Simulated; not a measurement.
Results of a calculation; reference values are marked as such.
All-electron atom: the ruthenium ion Ru+ in [Ar] 3d10 4s2 4p5.75 4d7 5p0.25 (fractional occupations, a model configuration). Code: a radial shooting solver on a logarithmic mesh with Libxc functionals. Model: scalar-relativistic Kohn-Sham, MS2 meta-GGA, spin-polarised, spherical densities, finite nucleus; open shells are filled with parallel spins first (spin-orbit coupling, left out, can overturn this in heavy ions); meta-GGA in the generalised Kohn-Sham scheme; Fermi nuclear charge, rms radius 4.4809 fm.

X-ray form factor f0, the Fourier transform of the density (f0(0) = 43):

| sin(theta)/lambda (1/angstrom) | f0 (electrons) |
|---|---|
| 0.05 | 42.286 |
| 0.1 | 40.405 |
| 0.15 | 37.870 |
| 0.2 | 35.110 |
| 0.25 | 32.403 |
| 0.3 | 29.905 |
| 0.4 | 25.764 |
| 0.5 | 22.696 |
| 0.6 | 20.393 |
| 0.8 | 16.910 |
| 1 | 13.960 |
| 1.25 | 10.813 |
| 1.5 | 8.505 |
| 2 | 6.091 |

Run time: the calculation behind this took 0.16 s of wall time on one thread (processor not recorded).
